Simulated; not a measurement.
Values are calculated unless marked as measured or tabulated.
Pr III, configuration [Kr] 4d10 4f3 5s2 5p5.5 6s0.5 (fractional occupations, a model configuration).

Level of theory: Dirac Kohn-Sham, PBE, spin-unpolarised, spherical densities, point nucleus; open shells fill j = l - 1/2 first (a radial shooting solver on a logarithmic mesh with Libxc functionals).

Energy parts (eV):
total: -251478.25
kinetic: 270518.53
electron-nucleus: -612827.78
Hartree: 96716.19
exchange-correlation: -5885.19

Orbitals (lengths in bohr, moments of r in powers of bohr; r(90%) holds 90 % of the orbital's charge):
orbital  occ.  eigenvalue (eV)   <1/r>  r(90%)      <r>
1s1/2       2        -41794.98   64.70  0.0435  0.02409
2s1/2       2        -6733.336   15.28   0.159   0.1026
2p1/2       2        -6364.179   15.26   0.142  0.08605
2p3/2       4        -5881.915   13.77   0.150  0.09236
3s1/2       2        -1464.185   5.527   0.400   0.2720
3p1/2       2        -1307.270   5.440   0.393   0.2617
3p3/2       4        -1211.716   5.067   0.410   0.2740
3d3/2       4        -938.1093   4.935   0.384   0.2452
3d5/2       6        -917.5145   4.840   0.389   0.2491
4s1/2       2        -302.9499   2.290   0.895   0.6226
4p1/2       2        -244.2539   2.184   0.932   0.6405
4p3/2       4        -223.7131   2.061   0.973   0.6684
4d3/2       4        -127.4043   1.839    1.09   0.7220
4d5/2       6        -123.8030   1.809    1.10   0.7320
4f5/2       3         -16.2305   1.216    1.95    1.112
4f7/2       0         -15.8774   1.202    1.98    1.127
5s1/2       2         -53.8494  0.8855    2.15    1.499
5p1/2       2         -38.0839  0.7815    2.45    1.680
5p3/2     3.5         -35.2016  0.7396    2.56    1.761
5d3/2       0         -15.0317  0.5052    3.87    2.541
5d5/2       0         -14.7720  0.4969    3.92    2.579
6s1/2     0.5         -14.1317  0.3463    5.25    3.679
6p1/2       0         -10.6987  0.2933    6.17    4.323
6p3/2       0         -10.2731  0.2825    6.38    4.479

The highest occupied level is 6s1/2 at -14.132 eV. The configuration is held as typed, so some empty levels lie below it. Summed over all electrons, <r^2> = 47.68 bohr^2, which gives a Langevin (diamagnetic) susceptibility term of -37.8 x 10^-6 cm^3/mol. The density falls to 0.001 e/bohr^3 at r = 4.05 bohr.

Run time: the calculation behind this needed 0.19 s (wall time) on one thread (processor not recorded).
